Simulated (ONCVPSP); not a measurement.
## What one change does to a pseudopotential (californium, ONCV)

ONCVPSP 4.0.1 input, shortened (lines: element, Z, core and valence counts, functional; n l f; lmax; l rc ep ncon nbas qcut; lloc lpopt rc5 dvloc0; l nproj debl; icmod fcfact rcfact), PW91, scalar-relativistic:

```
  Cf 98.00   14    5  -109134      upf
    1    0    2.00
    2    0    2.00
    2    1    6.00
    3    0    2.00
    3    1    6.00
    3    2   10.00
    4    0    2.00
    4    1    6.00
    4    2   10.00
    4    3   14.00
    5    0    2.00
    5    1    6.00
    5    2   10.00
    5    3    9.00
    6    0    2.00
    6    1    6.00
    6    2    1.00
    7    0    1.00
    7    1    1.00
    2
    0    2.05    0.00    4    7    6.30
    1    2.20    0.00    4    8    7.10
    2    3.75    0.00    3    7    3.30
    4    5    1.60    1.00
    0    3    1.20
    1    2    2.00
    2    2    1.00
    3    4.75    1.10
```

All-electron outer shells of the reference configuration (PW91, scalar-relativistic, ld1.x):

```json
{"shell": "5d", "level (eV)": "-133.37", "outermost node (bohr)": "0.39", "outermost maximum (bohr)": "0.71"}
{"shell": "6s", "level (eV)": "-61.86", "outermost node (bohr)": "0.69", "outermost maximum (bohr)": "1.18"}
{"shell": "6p", "level (eV)": "-28.80", "outermost node (bohr)": "0.79", "outermost maximum (bohr)": "1.42"}
{"shell": "5f", "level (eV)": "-10.00", "outermost node (bohr)": "0.38", "outermost maximum (bohr)": "0.86"}
{"shell": "7s", "level (eV)": "-5.76", "outermost node (bohr)": "1.54", "outermost maximum (bohr)": "3.09"}
{"shell": "6d", "level (eV)": "-3.09", "outermost node (bohr)": "0.94", "outermost maximum (bohr)": "2.15"}
{"shell": "7p", "level (eV)": "-1.84", "outermost node (bohr)": "1.98", "outermost maximum (bohr)": "4.55"}
```

Change: p: qcut 6.4.

Cutoffs: the cutoffs (Ha) at which the residual kinetic energy of the hardest occupied pseudo-wave falls to 1 and 0.1 mHa per electron; they do not see the model core or the augmentation charge, which bear on the density cutoff. Errors are all-electron minus pseudo energies relative to the spin-unpolarised reference configuration.

Problem. What does the change do?

Solution. The potential gets softer (15 Ha and 18 Ha → 14 Ha and 16 Ha); the errors of the 4 common tests hardly move; neither file shows a bound ghost. The waves are optimised to have the least kinetic energy above qcut, so the cutoff follows it (qcut²/2 in Ha).

| quantity | base | changed |
| --- | --- | --- |
| cutoff, loose | 15 Ha | 14 Ha |
| cutoff, tight | 18 Ha | 16 Ha |
| loose cutoff by channel | s 14 Ha, p 15 Ha, d 4.2 Ha | s 14 Ha, p 13 Ha, d 4.2 Ha |
| bound ghosts | none | none |
| GHOST(+) flags under 300 eV | d at 109.9 eV, s at 226.4 eV | d at 109.9 eV, s at 226.4 eV |
| error for 6s2 6p6 6d1 7s2 7p0, meV [ΔE -3.77 eV] | +4.3 | +4.4 |
| error for 6s2 6p6 6d1 7s1 7p0, meV [ΔE 3.65 eV] | +3.0 | +3.0 |
| error for 6s2 6p6 6d1 7s0 7p0, meV [ΔE 16.89 eV] | +12 | +12 |
| error for 6s2 6p6 6d2 7s0 7p0, meV [ΔE 6.19 eV] | +38 | +38 |
| s: phases at 2.09 bohr within 0.05 rad from the reference energy up to (Ha; the scan ends near 5) | to the end of the scan | to the end of the scan |
| p: phases at 2.23 bohr within 0.05 rad from the reference energy up to (Ha; the scan ends near 5) | to the end of the scan | to the end of the scan |
| d: phases at 3.82 bohr within 0.05 rad from the reference energy up to (Ha; the scan ends near 5) | 2.2 | 2.2 |
| rms error of d²Exc/dni dnj with the model core, mHa | 3.04 | 3.04 |

Run times: of two timed runs behind this, the shorter took 5.5 s of wall time and the longer 6.3 s, on one thread (processor not recorded).
